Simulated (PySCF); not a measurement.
**Finite-field polarisability of Cl²⁺ (chlorine, charge +2)**

[Ne] 3s2 3p3, high-spin 4S determinant. Computed with PySCF 2.14 in x2c-TZVPPall with one added diffuse shell each of s, p, d type (6s6p4d1f, 51 functions), with scalar relativity by spin-free X2C-1e. Frozen: [Ne]. Energy changes in a uniform field (μhartree):

```csv
axis,F (au),HF,MP2,CCSD,CCSD(T)
x,0.0058,-99.799,-95.960,-95.519,-95.356
x,0.0116,-399.219,-383.867,-382.114,-381.460
```

(1) Derive α along x at CCSD(T) from the two fields.

(2) And the mean polarisability at each level?

## Answers

(1) With ΔE = −αF²/2 − γF⁴/24, α = −(16 ΔE(F) − ΔE(2F))/(6F²) = 5.669 bohr³.

(2) HF 5.933, MP2 5.705, CCSD 5.679, CCSD(T) 5.669 bohr³.
